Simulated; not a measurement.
Start from `C=[C](C)[Zn][OH]` and change one atom or group to get `C=C(C)F`.

PBE0-D4/def2-TZVP geometries, multiplicity 1. Each molecule was computed in one conformer, which needn't be the lowest.

Scalar relativity is left out up to krypton.

```json
{"property": "LUMO energy (PBE/def2-TZVPP) / eV", "`C=[C](C)[Zn][OH]`": "-1.37"}
{"property": "HOMO–LUMO gap (PBE/def2-TZVPP) / eV", "`C=[C](C)[Zn][OH]`": "5.02"}
{"property": "HOMO energy (ωB97M-V/def2-TZVPP) / eV", "`C=[C](C)[Zn][OH]`": "-9.72"}
{"property": "HOMO energy (PBE0/def2-TZVPP) / eV", "`C=[C](C)[Zn][OH]`": "-7.49"}
{"property": "HOMO energy (PBE/def2-TZVPP) / eV", "`C=[C](C)[Zn][OH]`": "-6.39"}
{"property": "HOMO energy (B3LYP/def2-TZVPP) / eV", "`C=[C](C)[Zn][OH]`": "-7.28"}
```

Give the same properties after the change, and the shifts. (Estimate.)

The calculation gave: 
```csv
property,`C=C(C)F`,shift
LUMO energy (PBE/def2-TZVPP) / eV,-0.52,0.85
HOMO–LUMO gap (PBE/def2-TZVPP) / eV,5.58,0.56
HOMO energy (ωB97M-V/def2-TZVPP) / eV,-9.60,0.12
HOMO energy (PBE0/def2-TZVPP) / eV,-7.33,0.16
HOMO energy (PBE/def2-TZVPP) / eV,-6.10,0.29
HOMO energy (B3LYP/def2-TZVPP) / eV,-7.12,0.16
```

With PBE0 the HOMO rises by 0.16 eV and the LUMO rises by 1.01 eV, so the gap widens by about 0.85 eV. PBE moves the HOMO by 0.29 eV and ωB97M-V by 0.12 eV. The zero-point energy changes by -26.5 kJ/mol with -6 modes.

Positive LUMOs are unbound, so they and the gaps depend on the basis.

B3LYP here is the variant with VWN-RPA as its local correlation; programs differ in this.

Wall-clock times of runs on species here (9 to 11 atoms): PBE0-D4/def2-TZVPP single point (2 runs), 1.4 to 3.2 s each; B97M-V/def2-TZVPP single point (2 runs), 4.1 to 9 s each; wB97M-V/def2-TZVPP single point (2 runs), 5.5 to 12 s each; PBE0-D4/def2-TZVP relaxation (2 runs), 11 s to 2.3 min each; PBE0-D4/def2-TZVP vibrational analysis (2 runs), 53 s to 2.6 min each. They ran on 4 threads of Arm Neoverse V1 or Arm Neoverse V2. The hosts were shared with other jobs. The program was a development build.
